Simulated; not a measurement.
Starting geometry of a relaxation: LiCl, multiplicity 3.

```xyz
2

Li    -0.5628    -0.5266    -0.5803
Cl     0.5628     0.5266     0.5803
```
Charge 0, spin multiplicity 3.

Task: Where does a relaxation with Hartree-Fock/6-31G, unrestricted as run take it?

Result: After 14 energy evaluations the energy has fallen by 119.6 kJ/mol and it ends as separated Li + Cl (closest contact Li1···Cl2 6.1 Å), SMILES [Cl].[Li]. Against the intended bonding: No longer counted as bonds: Li1–Cl2 (1.93 → 6.10 Å). The end point (C∞v): no bound minimum reached, the pieces drift apart.

Final geometry:
```xyz
2

Li    -1.7778    -1.6635    -1.8331
Cl     1.7778     1.6635     1.8331
```

At this level the state lies 327.0 kJ/mol above the end found at multiplicity 1. At the end point <S²> = 2.00. Which piece holds the spin is not read from the run. Distances between the pieces and their soft modes are only loosely converged. Bonds are judged by distance (1.2 times the sum of covalent radii, 1.32 for bridging hydrogen, 1.5 where pieces are held stiffly; atoms across a flat four-ring of two O, N, S or halogen bridges, and doubly bridged s-block atoms, are not joined).
